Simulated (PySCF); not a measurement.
Broadened absorption spectrum of Hf(C5H4SiH3)Cl3

Hf(C5H4SiH3)Cl3, C5H7Cl3HfSi (singlet state).
Bonds: Hf1–C2, Hf1–C4, Hf1–C5, Hf1–C6, Hf1–C7, Hf1–Cl15, Hf1–Cl16, Hf1–Cl17, C2–Si3, C2–C4, C2–C7, C4–C5, C5–C6, C6–C7. Hydrogens: H8, H9, H10 on Si3; H11 on C4; H12 on C5; H13 on C6; H14 on C7.

Level of theory: PySCF, TDDFT B3LYP/def2-SVPD, vertical, gas phase, core orbitals frozen in the response, def2 core potentials past Kr. Isolated species at its PBE0-D3(BJ)/def2-SVP geometry, gas phase. Spin–orbit coupling is left out.

Computed states:

```json
{"state": "S1", "E (eV)": "4.62", "f": "0.0009"}
{"state": "S2", "E (eV)": "4.67", "f": "0.032"}
{"state": "S3", "E (eV)": "4.83", "f": "0.013"}
{"state": "S4", "E (eV)": "4.87", "f": "0.034"}
{"state": "S5", "E (eV)": "5.13", "f": "0.033"}
{"state": "S6", "E (eV)": "5.16", "f": "0.020"}
{"state": "S7", "E (eV)": "5.68", "f": "0.030"}
{"state": "S8", "E (eV)": "5.76", "f": "0.037"}
{"state": "S9", "E (eV)": "5.93", "f": "0.0000"}
{"state": "S10", "E (eV)": "5.93", "f": "0.0028"}
```

Broadening: Gaussians 0.3 eV wide at half height, area fixed by f = 4.319×10⁻⁹ ∫ε dν̃. The width is an assumption, not a result. The curve ends short of the highest state used, and states not computed would add to its high-energy end.

Question: Give the broadened spectrum and its maxima.

Answer: 
λ (nm), ε (L mol⁻¹ cm⁻¹) and a bar:
```
    232.5       1640 #########
    233.7       2148 ############
    234.9       2731 ###############
    236.1       3344 ##################
    237.2       3888 #####################
    238.4       4415 ########################
    239.6       4833 ##########################
    240.8       5118 ###########################
    242.0       5269 ############################
    243.1       5305 ############################
    244.3       5264 ############################
    245.5       5181 ############################
    246.7       5098 ###########################
    247.9       5045 ###########################
    249.0       5042 ###########################
    250.2       5089 ###########################
    251.4       5180 ############################
    252.6       5297 ############################
    253.7       5406 #############################
    254.9       5507 ##############################
    256.1       5573 ##############################
    257.3       5591 ##############################
    258.5       5555 ##############################
    259.6       5473 #############################
    260.8       5332 #############################
    262.0       5141 ############################
    263.2       4903 ##########################
    264.4       4622 #########################
    265.5       4332 #######################
    266.7       3985 #####################
    267.9       3613 ###################
    269.1       3227 #################
    270.2       2868 ###############
    271.4       2480 #############
    272.6       2108 ###########
    273.8       1759 #########
    275.0       1441 ########
    276.1       1181 ######
    277.3        934 #####
    278.5        724 ####
    279.7        552 ###
    280.9        412 ##
    282.0        311 ##
    283.2        225 #
    284.4        159 #
    285.6        111 #
    286.8         76 
    287.9         53 
    289.1         35 
    290.3         23 
    291.5         15 
    292.6         10 
    293.8          6 
    295.0          4 
    296.2          2 
    297.4          1
```

Maxima: 257 nm (4.82 eV), ε about 5600, made up of S2 (25%), S3 (21%) and S4 (50%); 243 nm (5.10 eV), ε about 5300, made up of S4 (12%), S5 (55%) and S6 (31%) (ε in L mol⁻¹ cm⁻¹; maxima over ε = 5, shares over 10%).

Question: What would ε be at 4.82 eV, the highest of these maxima, with half the width (0.15 eV)?

Answer: About 6880 L mol⁻¹ cm⁻¹ against 5590, a factor of about 1.2; a lone state at its own centre would give exactly 2.

Question: Coming from long wavelengths, where does ε first pass 100 L mol⁻¹ cm⁻¹?

Answer: At about 286 nm (4.34 eV), 0.28 eV below S1.

Question: On this curve, what absorbance would a 10⁻³ mol/L sample give at 248 nm over a 1 cm path?

Answer: 248 nm is 4.999 eV, where ε is about 5000 L mol⁻¹ cm⁻¹, so A = ε c l ≈ 5 (Beer–Lambert, with the gas-phase spectrum and the assumed width).

The TDDFT B3LYP/def2-SVPD run behind this (17 atoms in its input) took 2.5 min of wall time on one thread of Arm Neoverse V2, with a peak memory of 1.5 GiB. The host was shared, so the time is rough.
